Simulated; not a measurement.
`[CH3][In-]1([CH3])[Br+][In-]([CH3])([CH3])[Br+]1` → 2 Br• + 4 C• + 12 H• + 2 In•  (atomization)

Isolated molecules relaxed with PBE0-D4/def2-TZVP; ΔE leaves out vibrations. CCSD(T)/CBS adds triple-zeta CCSD(T) − MP2 to the extrapolated MP2 energy (def2 sets, frozen cores). This one scheme is used for every species, atoms too. DFT in def2-TZVPP. No spin–orbit coupling; open shells (•) take unrestricted orbitals. Spin–orbit coupling would lower the free atoms: a little for C; clearly for Br; strongly for In. def2 core potentials past Kr. Bonds to Br, In are less sure, by a few kJ/mol each and by 10 to 20 or more in all where they break to atoms, as the def2 sets lack core-valence functions. Scalar relativity is left out up to krypton.

```json
{"level": "B97M-V", "ΔE (eV)": "70.19"}
{"level": "BHLYP-D4", "ΔE (eV)": "68.73"}
{"level": "r2SCAN", "ΔE (eV)": "70.35"}
{"level": "r2SCAN0", "ΔE (eV)": "69.73"}
```

**Question.** What does CCSD(T)/CBS give? (An estimate is asked.)

**Answer.** Computed: +70.88 eV. The listed levels differ from it by -0.69, -2.15, -0.53, -1.15 eV.

Largest T1 diagnostic among the species: 0.015.

From PBE to PBE0 (25 % exact exchange), in def2-TZVPP and without D4, ΔE moves by −0.41 eV: exact exchange takes away binding that semilocal exchange gives to molecules. The D4 term adds +0.98 eV with B3LYP and +0.54 eV with PBE0; it sums over pairs of atoms, weighted by their polarisabilities, and B3LYP, whose exchange is more repulsive, gets the larger term.

B3LYP here is the variant with VWN-RPA as its local correlation; programs differ in this.

For atomizations the MP2-based limit and the directly extrapolated one differ by several kJ/mol either way, and by 10 to 25 for some Ge, Se and Sn compounds, so smaller differences from it don't rank the levels.

Wall times of runs on species here (20 atoms): BHLYP-D4/def2-TZVPP single point, 9.5 s; PBE0-D4/def2-TZVPP single point, 12 s; B97M-V/def2-TZVPP single point, 32 s; PBE0-D4/def2-TZVP relaxation, 55 s; CCSD(T)/def2-TZVPP single point, 2.4 min. They ran on one NVIDIA H100 GPU, with 4 threads (processor not recorded). Some GPUs were shared, so the times are rough. The program was a development build.
